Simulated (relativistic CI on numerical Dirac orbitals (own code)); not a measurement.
Calculated levels, Mc86+

Computed by Dirac-Coulomb-Breit CI, KLI orbitals optimised for each configuration, QED by a radiative potential, unscaled Slater integrals (own radial code, finite nucleus).

Configurations in the expansion (outside the closed core [Ar]): 3d¹⁰4s, 3d¹⁰4p, 3d¹⁰4d, 3d¹⁰4f, 3d¹⁰5s, 3d¹⁰5p, 3d⁹4s², 3d¹⁰5d, 3d¹⁰5f, 3d⁹4p², 3d⁸4s4p², 3d¹⁰5g, 3d⁹4s4p, 3d⁹4p4d, 3d¹⁰6s, 3d⁸4s4d². Levels of other configurations are missing.

The lowest level is 3d¹⁰4s ²S1/2, with 100 % of that term; Hund's rules for 3d¹⁰4s give ²S with J = 1/2, in agreement.

```
No.  Configuration  Term    J  E (10³ cm⁻¹)    %  Next component (%)  Lifetime (s)            jj configuration (%)
  1         3d¹⁰4s    ²S  1/2           0.0  100                                                          4s (100)
  2         3d¹⁰4p   ²P°  1/2        1730.6  100                          7.49e-12                     4p1/2 (100)
  3         3d¹⁰4p   ²P°  3/2       11012.4  100                          2.71e-14                     4p3/2 (100)
  4         3d¹⁰4d    ²D  3/2       13412.4  100                          2.37e-14                     4d3/2 (100)
  5         3d¹⁰4d    ²D  5/2       15029.6  100                          3.95e-13                     4d5/2 (100)
  6         3d¹⁰4f   ²F°  5/2       17435.6  100                          5.73e-13                     4f5/2 (100)
  7         3d¹⁰4f   ²F°  7/2       17960.4  100                          1.41e-12                     4f7/2 (100)
  8         3d¹⁰5s    ²S  1/2       28670.1  100                          7.16e-15                        5s (100)
  9         3d¹⁰5p   ²P°  1/2       29513.5  100                          7.46e-15                     5p1/2 (100)
 10         3d⁹4s²    ²D  5/2       32861.2  100                          1.01e-11                   3d5/2^5 (100)
 11         3d¹⁰5p   ²P°  3/2       33941.6  100                          2.34e-14                     5p3/2 (100)
 12        3d⁹4s4p   ⁴D°  5/2       34366.5   29              28 ⁴P°      3.07e-11          3d5/2^5 4s 4p1/2 (100)
 13        3d⁹4s4p   ²F°  7/2       34493.0   43              34 ⁴F°      1.64e-11          3d5/2^5 4s 4p1/2 (100)
 14        3d⁹4s4p   ²F°  5/2       34509.3   37              29 ²D°      6.75e-12          3d5/2^5 4s 4p1/2 (100)
 15        3d⁹4s4p   ²P°  3/2       34522.3   39              31 ²D°      5.35e-12          3d5/2^5 4s 4p1/2 (100)
 16         3d¹⁰5d    ²D  3/2       35109.9  100                          1.94e-14                     5d3/2 (100)
 17         3d¹⁰5d    ²D  5/2       35912.3  100                          1.23e-14                     5d5/2 (100)
 18         3d⁹4p²    ²D  5/2       36310.4   38               18 ⁴D      2.93e-12           3d5/2^5 4p1/2^2 (100)
 19         3d¹⁰5f   ²F°  5/2       36997.6  100                          6.56e-15                     5f5/2 (100)
 20         3d⁹4s²    ²D  3/2       37177.5  100                          2.68e-12           3d3/2^3 3d5/2^6 (100)
 21         3d¹⁰5f   ²F°  7/2       37285.2  100                          6.53e-15                     5f7/2 (100)
 22         3d¹⁰5g    ²G  7/2       37887.3  100                          3.71e-15                     5g7/2 (100)
 23         3d¹⁰5g    ²G  9/2       38023.6  100                          3.80e-15                     5g9/2 (100)
 24        3d⁹4s4p   ⁴F°  3/2       38685.3   64              17 ²D°      6.54e-14  3d3/2^3 3d5/2^6 4s 4p1/2 (100)
 25        3d⁹4s4p   ²F°  5/2       38811.1   41              34 ⁴F°      5.57e-12  3d3/2^3 3d5/2^6 4s 4p1/2 (100)
 26        3d⁹4s4p   ²P°  3/2       38851.4   29              28 ²D°      1.17e-14  3d3/2^3 3d5/2^6 4s 4p1/2 (100)
 27        3d⁹4s4p   ⁴D°  1/2       38864.5   51              43 ²P°      1.00e-14  3d3/2^3 3d5/2^6 4s 4p1/2 (100)
 28         3d⁹4p²    ²D  3/2       40645.9   44               31 ⁴F      1.29e-14   3d3/2^3 3d5/2^6 4p1/2^2 (100)
 29         3d¹⁰6s    ²S  1/2       42999.0  100                          9.21e-15                        6s (100)
 30        3d⁹4s4p   ⁴F°  9/2       43683.5  100                          1.08e-10          3d5/2^5 4s 4p3/2 (100)
 31        3d⁹4s4p   ²D°  5/2       43751.0   42              33 ⁴P°      8.90e-13          3d5/2^5 4s 4p3/2 (100)
 32        3d⁹4s4p   ²D°  3/2       43758.9   35              34 ²P°      2.79e-14          3d5/2^5 4s 4p3/2 (100)
 33        3d⁹4s4p   ⁴D°  7/2       43763.0   57              31 ²F°      4.72e-12          3d5/2^5 4s 4p3/2 (100)
 34        3d⁹4s4p   ²P°  1/2       43776.9   80              10 ⁴P°      1.21e-14          3d5/2^5 4s 4p3/2 (100)
 35        3d⁹4s4p   ²F°  7/2       43961.6   72              15 ⁴F°      2.00e-14          3d5/2^5 4s 4p3/2 (100)
 36        3d⁹4s4p   ²P°  3/2       43978.1   66              20 ²D°      1.03e-14          3d5/2^5 4s 4p3/2 (100)
 37        3d⁹4s4p   ²D°  5/2       44007.3   63              21 ²F°      2.00e-14          3d5/2^5 4s 4p3/2 (100)
 38         3d⁹4p²    ⁴D  7/2       45514.2   46               40 ⁴F      2.65e-14       3d5/2^5 4p1/2 4p3/2 (100)
 39         3d⁹4p²    ²D  3/2       45558.0   31               25 ⁴D      1.52e-14       3d5/2^5 4p1/2 4p3/2 (100)
 40         3d⁹4p²    ²F  5/2       45570.2   45               26 ⁴P      2.65e-14       3d5/2^5 4p1/2 4p3/2 (100)
 41         3d⁹4p²    ²G  9/2       45575.9   66               34 ⁴F      2.77e-14       3d5/2^5 4p1/2 4p3/2 (100)
 42         3d⁹4p²    ²P  3/2       45616.7   50               42 ²D      1.06e-14       3d5/2^5 4p1/2 4p3/2 (100)
 43         3d⁹4p²    ²D  5/2       45625.2   60               26 ⁴P      2.74e-14       3d5/2^5 4p1/2 4p3/2 (100)
 44         3d⁹4p²    ²P  1/2       45625.4   52               41 ²S      8.19e-15       3d5/2^5 4p1/2 4p3/2 (100)
 45         3d⁹4p²    ²F  7/2       45646.5   72               13 ⁴F      2.74e-14       3d5/2^5 4p1/2 4p3/2 (100)
```

Energies count from the lowest computed level; ° marks odd parity; lifetimes are radiative, by E1, M1, E2, M2 decay to levels of this space only. Filled j subshells are mostly left out of the jj labels.

The mean weight of the leading LS term, summed over parents, in these 45 levels is 72 %, and that of the leading jj configuration (from the same eigenvectors) 100 %, so jj coupling describes them better and the LS labels are nominal.

At this charge energies of transitions that change n are usually good to better than 1 %, and those within a shell (Δn = 0) to a few per cent.

LS names give the leading component of a level, which can be under half, so a name can repeat, a term be missing and a line seem to break the LS rules.

The calculation behind this needed 1.5 s of wall time on one thread (processor not recorded).
